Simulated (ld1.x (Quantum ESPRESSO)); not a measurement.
# Pseudopotential generation for nitrogen: ultrasoft, LDA (PZ), scalar-relativistic.

Input for ld1.x (Quantum ESPRESSO) 7.5:

```
&input
   title='N', zed=7., rel=1, dft='PZ', iswitch=3,
   config='[He] 2s2 2p2 3d-2',
   nld=3, rlderiv=2.05, eminld=-4.0, emaxld=5.0, deld=0.02
 /
 &inputp
   pseudotype=3, tm=.true., lloc=-1, rcloc=0.95,
   nlcc=.true., new_core_ps=.true.,
   which_augfun='PSQ', rmatch_augfun=0.55,
   file_pseudopw='N.UPF', file_wfcaegen='ae.wfc', file_wfcncgen='nc.wfc', file_beta='beta', file_chi='chi', file_wfcusgen='us.wfc'
 /
6
2S  1  0   2.00   0.00  0.55  0.65  0.0
2S  1  0   0.00   1.30  0.55  0.65  0.0
2P  2  1   2.00   0.00  1.45  1.85  0.0
2P  2  1   0.00  -0.85  1.45  1.85  0.0
3D  3  2  -2.00  -0.20  1.60  1.90  0.0
3D  3  2  -2.00   1.15  1.60  1.90  0.0
 &test
   configts(1)='2s2 2p2'
 /
```

Command:

```bash
ld1.x < N.in > N.out
```

Resulting log (shortened: banner, matrices, multipoles, cross overlaps and the repeated all-electron block are left out):

```
[... start of the log left out ...]
       Zero norm: self consistency problem; state:  1 (l=  0, j=0.0)

     ------------------- End of pseudopotential generation -------------------

     Computing logarithmic derivative in   2.06032
       Zero norm: self consistency problem; state:  1 (l=  0, j=0.0)
       Zero norm: self consistency problem; state:  1 (l=  0, j=0.0)
       Zero norm: self consistency problem; state:  1 (l=  0, j=0.0)

       Warning: n=2, l=1 expected 0 nodes, found 1
       Setting wfc to zero for this iteration
       (This warning will only be printed once per wavefunction)

       Zero norm: self consistency problem; state:  2 (l=  1, j=0.0)
       Zero norm: self consistency problem; state:  1 (l=  0, j=0.0)
       Zero norm: self consistency problem; state:  1 (l=  0, j=0.0)
       Zero norm: self consistency problem; state:  2 (l=  1, j=0.0)
       Zero norm: self consistency problem; state:  1 (l=  0, j=0.0)
       Zero norm: self consistency problem; state:  2 (l=  1, j=0.0)
       Zero norm: self consistency problem; state:  1 (l=  0, j=0.0)
       Zero norm: self consistency problem; state:  2 (l=  1, j=0.0)
       Zero norm: self consistency problem; state:  1 (l=  0, j=0.0)
       Zero norm: self consistency problem; state:  2 (l=  1, j=0.0)
       Zero norm: self consistency problem; state:  1 (l=  0, j=0.0)
       Zero norm: self consistency problem; state:  2 (l=  1, j=0.0)
       Zero norm: self consistency problem; state:  1 (l=  0, j=0.0)
       Zero norm: self consistency problem; state:  2 (l=  1, j=0.0)
       Zero norm: self consistency problem; state:  1 (l=  0, j=0.0)
       Zero norm: self consistency problem; state:  2 (l=  1, j=0.0)

 %%%%%%%%%%%%%%%%%%%%%%%%%%%%%%%%%%%%%%%%%%%%%%%%%%%%%%%%%%%%%%%%%%%%%%%%%%%%%%
     Error in routine run_pseudo (1):
     Errors in PS-KS equation
 %%%%%%%%%%%%%%%%%%%%%%%%%%%%%%%%%%%%%%%%%%%%%%%%%%%%%%%%%%%%%%%%%%%%%%%%%%%%%%

     stopping ...
```

The run stopped because the pseudo-atom solver did not find the valence states with the expected number of nodes, which is the usual sign of a ghost state.

The run took about 0.37 s on one core of a shared server CPU.
